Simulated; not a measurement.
CH$_{7}$NSSi, SMILES `NCS[SiH3]`. The species carries charge 0 and has multiplicity 1.

```xyz
11

N    -0.7002    0.1137    2.1186
C    -0.4416   -0.3830    0.7940
S    -0.7450    0.9810   -0.3921
Si    0.5657    0.3750   -1.9500
H    -0.7560   -0.6435    2.7871
H     0.0183    0.7602    2.4165
H    -1.1435   -1.1892    0.5757
H     0.5772   -0.7587    0.6245
H     1.9560    0.2250   -1.4394
H     0.5062    1.4422   -2.9783
H     0.1629   -0.9229   -2.5565
```

Question: List the harmonic frequencies (cm⁻¹, unscaled) at PBE0-D4/def2-TZVP. (Best estimate.)

Answer: Computed: 45, 115, 159, 223, 357, 531, 618, 625, 691, 799, 910, 923, 937, 962, 1107, 1142, 1302, 1364, 1497, 1647, 2208, 2210, 2247, 2987, 3106, 3535, 3627.

Question: Is this a minimum?

Answer: Yes, all 27 modes are real.

Question: Give the ideal-gas thermochemistry at 298.15 K and 1 bar (rigid rotor, harmonic oscillator; point group C1, symmetry number 1).

Answer: Zero-point energy 214.6 kJ/mol; H(298) − E = 235.0 kJ/mol; entropy 344.3 J/(mol·K), of which translation 165.4, rotation 110.0, vibration 68.9; G(298) − E = 132.4 kJ/mol. Modes under 100 cm⁻¹ are hindered rotations or soft bends, so the harmonic entropy is rough.

Question: And at 400, 500, 600, 800 and 1000 K?

Answer: 
```
T (K)  H − E (kJ/mol)  S (J/mol/K)  G − E (kJ/mol)
  400           246.6        377.6            95.6
  500           260.0        407.3            56.3
  600           275.0        434.6            14.2
  800           308.8        483.2           -77.7
 1000           346.6        525.2          -178.6
```

Question: Rotational constants (cm⁻¹)?

Answer: 0.3947, 0.07154, 0.06441.

Wall-clock times of runs on this molecule (11 atoms): PBE0-D4/def2-TZVP relaxation, 22 s; PBE0-D4/def2-TZVP vibrational analysis, 1.7 min. They ran on 4 threads of Intel Xeon at 2.6 GHz. The hosts were shared, so the times are rough. The program was a development build.
